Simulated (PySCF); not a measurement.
Cyclo-(F2SiSe)2.
Structure used (PBE0-D3(BJ)/def2-SVP), in Å, numbered top down from 1:
```xyz
8
F4Se2Si2 angstrom
Si    -0.6270    1.2238    0.2040
F     -2.1065    1.4835    0.7729
F     -0.0385    2.6939   -0.0687
Se    -0.6358   -0.0659   -1.6501
Si     0.6607   -1.2468   -0.2244
F      2.1436   -1.4859   -0.7939
F      0.0875   -2.7237    0.0408
Se     0.6541    0.0355    1.6358
```

The closed-shell ground state was solved at several levels (PySCF, density fitting, gas phase). Relativistic effects, spin–orbit coupling among them, are left out although an element past zinc is present.

| level | basis functions | HOMO (eV) | LUMO (eV) | gap (eV) | dipole (D) |
| --- | --- | --- | --- | --- | --- |
| wB97X-D/pcSseg-1 | 198 | -9.98 | -0.03 | 9.95 | 0.02 |
| B3LYP/def2-SVPD | 222 | -7.81 | -2.04 | 5.77 | 0.02 |

**Question.** What might PBE0/pcSseg-1 (198 basis functions) give for the same quantities?

**Answer.** HOMO -8.18 eV, LUMO -1.77 eV, gap 6.41 eV, dipole 0.02 D.

**Question.** Over all these levels, which gives the widest orbital gap and which the narrowest?

**Answer.** wB97X-D/pcSseg-1 (range-separated hybrid) has the widest, 9.95 eV, and B3LYP/def2-SVPD (global hybrid, 20 % exact exchange) the narrowest, 5.77 eV. Functional and basis both differ between the two, so the spread mixes both effects.

**Question.** How far do the dipole and the HOMO energy spread over the levels?

**Answer.** The dipole runs from 0.02 to 0.02 D (mean 0.02 D) and the HOMO from -9.98 to -7.81 eV.

One conformer stands for the species.

Wall time of the runs with 8 atoms in the input: wB97X-D/pcSseg-1 NMR shielding, 57 s; PBE0/pcSseg-1 NMR shielding, 57 s; TDDFT B3LYP/def2-SVPD, 74 s. They ran on one thread of Intel Xeon Platinum 8259CL. The times give a sense of scale, and aren't a controlled comparison. The hosts were shared with other jobs, which can slow a run.
